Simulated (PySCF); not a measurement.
C₃H₈AlN, neutral, multiplicity 1. Atoms are numbered in the order given.

```xyz
13

Al    -1.5286     0.4806     0.2622
H     -2.1356    -0.5879     1.2902
H     -2.2023     0.5479    -1.1898
C     -0.7677     2.1523     1.0074
H     -1.5744     2.8316     1.3375
H     -0.1676     2.7106     0.2673
H     -0.1277     1.9701     1.8888
C      2.3827    -1.7767    -0.8803
C      1.1614    -1.0755    -0.5245
N      0.1903    -0.5213    -0.2433
H      3.2548    -1.2264    -0.4963
H      2.4609    -1.8576    -1.9750
H      2.3733    -2.7869    -0.4440
```
Charge 0, spin multiplicity 1.

Geometry optimised at B3LYP-D3(BJ)/def2-SVP. The structure was generated by enumeration; whether it is a known compound was not checked.

Calculation: TDDFT-PBE/def2-SVPD (PySCF 2.14.0).

Vertical excitations. Isolated molecule, no solvent.

Question: Give excitation energies, oscillator strengths and character. (Estimate from the structure and the level; the computed values follow.)

Answer: 
```tsv
state	energy (eV)	λ (nm)	f	main pairs
S1	3.81	325	0.000	HOMO→LUMO+1 86 %, HOMO−1→LUMO 14 %
S2	3.89	318	0.015	HOMO→LUMO 68 %, HOMO−1→LUMO+1 32 %
S3	3.91	317	0.004	HOMO−1→LUMO 86 %, HOMO→LUMO+1 14 %
S4	4.23	293	0.172	HOMO−1→LUMO+1 67 %, HOMO→LUMO 32 %
S5	4.73	262	0.002	HOMO→LUMO+2 100 %
S6	4.81	258	0.001	HOMO−1→LUMO+2 100 %
S7	6.01	206	0.003	HOMO−2→LUMO 96 %
S8	6.03	206	0.004	HOMO−2→LUMO+1 97 %
S9	6.23	199	0.036	HOMO→LUMO+3 88 %
S10	6.26	198	0.012	HOMO−1→LUMO+3 89 %
T1	3.69	336	0	HOMO→LUMO 89 %
T2	3.74	331	0	HOMO→LUMO+1 84 %, HOMO−1→LUMO 16 %
T3	3.77	329	0	HOMO−1→LUMO+1 89 %
T4	3.83	324	0	HOMO−1→LUMO 84 %, HOMO→LUMO+1 16 %
```
Triplets are in the Tamm–Dancoff approximation, which puts them higher than full response would, so one can lie above its singlet here.
